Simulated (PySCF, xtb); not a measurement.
B(Cl)(Me)(NMe2) (C₃H₉BClN), SMILES B(N(C)C)(C)Cl. One conformer was computed; it need not be the lowest.

Harmonic wavenumbers (cm⁻¹) from xtb with GFN2-xTB at its own minimum, in rising order: 93, 131, 139, 155, 227, 279, 284, 366, 418, 430, 562, 810, 872, 978, 1011, 1049, 1088, 1138, 1155, 1209, 1397, 1408, 1411, 1457, 1469, 1480, 1481, 1501, 1504, 1516, 2941, 2945, 2962, 2968, 3010, 3020, 3050, 3055, 3073.

Q: What does PBE-D3(BJ)/def2-SVP run with PySCF 2.14.0 give at its own minimum? (Estimate from the structure and the level; the computed values follow.)

A: 53, 116, 151, 179, 241, 278, 297, 376, 429, 451, 570, 780, 839, 954, 1032, 1045, 1073, 1132, 1132, 1217, 1274, 1373, 1382, 1392, 1393, 1411, 1412, 1420, 1423, 1510, 2931, 2937, 2968, 2989, 2998, 3041, 3088, 3103, 3104. Paired by order, the mean absolute difference is 30 cm⁻¹ and the zero-point energies are 77.3 and 76.5 kcal/mol.
